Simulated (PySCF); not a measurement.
All values below come from PySCF with B3LYP-D3(BJ)/def2-TZVP // PBE0-D4/def2-TZVP. Gas-phase values, no solvent. B3LYP has the VWN-RPA correlation part, as in Gaussian. 

Reference species (SMILES): `C1=CN=CC[CH+]1` (not the most basic site) (charge +1, multiplicity 1).

```
Quantity                                     Value
---------------------------------------  ---------
HOMO                                     -12.98 eV
hole reorganisation energy (four-point)   1.051 eV
```

Changed species: `C1=CN=C[CH+]C1` (not the most basic site) (proton added at C1; the reference has proton added at C2).

Task: Predict the effect on the HOMO and hole reorganisation energy (four-point).

Result: the HOMO decreases by 0.04 eV, to -13.02 eV; the hole reorganisation energy (four-point) rises by 0.027 eV, to 1.078 eV.
